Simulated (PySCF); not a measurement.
# cis-W(AsH3)2(CO)4: computed shieldings and shifts

cis-W(AsH3)2(CO)4, C4H6As2O4W, point group C1.

Geometry (Å), atoms numbered from 1 in this order:
```xyz
17

W    -0.436   -0.019   -0.433
As   -0.443   -0.104    2.176
H     0.757    0.306    3.012
H    -0.699   -1.415    2.889
H    -1.461    0.718    2.937
C    -0.458    0.037   -2.433
O    -0.468    0.066   -3.584
As    2.167    0.176   -0.470
H     2.859    1.413    0.068
H     2.902    0.124   -1.793
H     3.043   -0.829    0.253
C    -2.432   -0.157   -0.428
O    -3.581   -0.236   -0.433
C    -0.583    2.028   -0.360
O    -0.672    3.172   -0.323
C    -0.295   -2.067   -0.492
O    -0.227   -3.213   -0.525
```

GIAO calculations in PySCF 2.14.0 with density-fitted response routines on the PBE0-D3(BJ)/def2-SVP structure: isolated species, scalar relativity only through the core potential, equivalent atoms averaged; basis pcSseg-1 (def2-TZVP on W).

Problem. Give the isotropic shieldings (ppm) with PBE0, wB97X-D.

Solution. 
| atoms | environment | PBE0 | wB97X-D |
| --- | --- | --- | --- |
| As2/As8 | arsenic bonded to W, 3 H | 1660 | 1649 |
| O7/O13 | oxygen bonded to C | -78.2 | -81.1 |
| O15/O17 | oxygen bonded to C | -74.3 | -76.2 |
| C6/C12 | carbon bonded to O, W | -36.9 | -39.4 |
| C14/C16 | carbon bonded to O, W | -32.0 | -33.9 |
| H3/H4/H5/H9/H10/H11 | hydrogen on an arsenic bonded to W | 27.24 | 27.51 |
| HOMO–LUMO gap (eV) | – | 4.66 | 7.81 |

Problem. And the chemical shifts, against references computed in the same way?

Solution. 
```
              atoms  nucleus, reference   PBE0  wB97X-D
            As2/As8          ⁷⁵As, AsH3    250      247
             O7/O13            ¹⁷O, H2O  412.8    414.3
            O15/O17            ¹⁷O, H2O  408.8    409.4
             C6/C12            ¹³C, TMS  221.3    223.9
            C14/C16            ¹³C, TMS  216.4    218.5
H3/H4/H5/H9/H10/H11             ¹H, TMS   4.02     3.87
```

Problem. Which part of the shielding of As2/As8 depends on the functional?

Solution. Diamagnetic: PBE0 2876, wB97X-D 2876 ppm; paramagnetic: PBE0 -1216, wB97X-D -1227 ppm. The diamagnetic part, set mainly by inner electrons, hardly moves; the paramagnetic part goes with low-lying magnetically allowed excitations and carries the spread.

W is described by an effective core potential, so it has no shielding of its own here; spin–orbit effects on the atoms bonded to it, which can be large, are absent, and the values of these neighbours are rough. Relativistic effects, spin–orbit coupling among them, are left out; they matter for As and for the light atoms bonded to it. Unscaled 17O shifts of doubly bonded oxygen tend to come out too high, by tens of ppm or more. Experimental scales use liquid or dissolved standards, which lie at an offset from isolated H2O (liquid H2O: subtract about 36 ppm).

Wall time of the runs with 17 atoms in the input: wB97X-D/pcSseg-1 W:def2-TZVP NMR shielding, 78 s; PBE0/pcSseg-1 W:def2-TZVP NMR shielding, 80 s. They ran on 2 threads of Intel Xeon Platinum 8488C. Each time covers all that its run computed. The hosts were shared with other jobs.
